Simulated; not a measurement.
Rh V, 41 electrons, occupied as [Kr] 4d5. All-electron calculation, scalar-relativistic Kohn-Sham, SCAN, spin-polarised, spherical densities, finite nucleus; open shells are filled with parallel spins first (spin-orbit coupling, left out, can overturn this in heavy ions); meta-GGA in the generalised Kohn-Sham scheme; Fermi nuclear charge, rms radius 4.4945 fm. Program: a radial shooting solver on a logarithmic mesh with Libxc functionals.

Local quantities along the radius. ELF = 1/(1 + alpha^2) is the electron localisation function; alpha = (tau - tau_W)/tau_unif compares the Pauli kinetic energy density with that of the uniform gas (summed over spins); 4 pi r^2 rho is in e/bohr. tau is taken from the large components.

| r (bohr) | ELF | alpha | 4 pi r^2 rho |
|---|---|---|---|
| 0.002797 | 0.999 | 0.02432 | 6.315 |
| 0.003642 | 0.999 | 0.02658 | 9.636 |
| 0.004743 | 0.999 | 0.03022 | 14.37 |
| 0.006176 | 0.999 | 0.03605 | 20.80 |
| 0.007978 | 0.998 | 0.04527 | 28.69 |
| 0.01039 | 0.996 | 0.06161 | 38.08 |
| 0.01353 | 0.992 | 0.09192 | 47.45 |
| 0.01761 | 0.977 | 0.1532 | 54.66 |
| 0.02293 | 0.923 | 0.2883 | 57.39 |
| 0.02986 | 0.740 | 0.5933 | 54.92 |
| 0.03889 | 0.430 | 1.152 | 50.23 |
| 0.05023 | 0.311 | 1.488 | 49.56 |
| 0.06541 | 0.456 | 1.091 | 57.29 |
| 0.08517 | 0.701 | 0.6534 | 68.82 |
| 0.1109 | 0.761 | 0.5608 | 70.96 |
| 0.1444 | 0.555 | 0.8948 | 58.60 |
| 0.188 | 0.298 | 1.536 | 47.08 |
| 0.2448 | 0.472 | 1.059 | 51.07 |
| 0.3163 | 0.743 | 0.5874 | 56.69 |
| 0.4118 | 0.741 | 0.5918 | 43.63 |
| 0.5363 | 0.346 | 1.373 | 22.32 |
| 0.6983 | 0.237 | 1.796 | 14.35 |
| 0.9093 | 0.718 | 0.6273 | 15.27 |
| 1.184 | 0.782 | 0.5282 | 11.93 |
| 1.542 | 0.595 | 0.8245 | 5.609 |
| 1.991 | 0.266 | 1.663 | 1.706 |
| 2.593 | 0.048 | 4.461 | 0.3020 |
| 3.377 | 0.003 | 17.73 | 0.02791 |
| 4.397 | 0.000 | 130.2 | 0.001042 |

On this mesh the ELF has minima near r = 0.050, 0.19, 0.61 bohr, which separate the shells, and maxima near 0.11 (0.76), 0.36 (0.78), 1.0 (0.79).

The calculation behind this needed 0.25 s of wall time on one thread (processor not recorded).
